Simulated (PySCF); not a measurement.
Isomers of C6H13OP, one conformer each; single-point electronic energies without zero-point terms and without any empirical dispersion term.

All values: PBE0/pcSseg-1 (PySCF, non-relativistic), each on one gas-phase PBE0-D3(BJ)/def2-SVP geometry that isn't relaxed in the solvent. The solvent is an IEF-PCM continuum (Bondi radii, 1.10 Å for H, scaled by 1.2). Only the electrostatic response of the medium enters.

```
                   isomer  relative energy, gas (kcal/mol)  dipole (D)
`CC(C)[P@@]1(=O)C[C@H]1C`                              0.0        4.14
            `CC(C)=PCCCO`                             16.3        3.14
```

Question: How do the relative energies look in tetrahydrofuran (ε = 7.426)?

Answer: 
| isomer | relative energy, solvent (kcal/mol) | E(solvent) − E(gas) (kcal/mol) | dipole in solvent (D) |
| --- | --- | --- | --- |
| `CC(C)[P@@]1(=O)C[C@H]1C` | 0.0 | -7.3 | 5.39 |
| `CC(C)=PCCCO` | 18.2 | -5.4 | 4.22 |

The order is unchanged. Conformers: `[CH3:1][CH:2]([CH3:3])[P@@:4]1(=[O:5])[CH2:6][C@H:7]1[CH3:8]` with C1–C2–P4–O5 63°; `[CH3:1][C:2]([CH3:3])=[P:4][CH2:5][CH2:6][CH2:7][OH:8]` with C2–P4–C5–C6 82°, P4–C5–C6–C7 70°, C5–C6–C7–O8 -55°, C6–C7–O8–H -53°. `CC(C)[P@@]1(=O)C[C@H]1C` gains most from the continuum, and it has the largest gas-phase dipole. The gains span 1.9 kcal/mol, the gas-phase energies 16.3 kcal/mol.

Run times: 4 timed runs behind this (PBE0/pcSseg-1 NMR shielding; inputs of 21 atoms) took 35 to 48 s of wall time each, on one thread of Arm Neoverse V2 or Intel Xeon Platinum 8375C. The hosts were shared, so the times are rough.
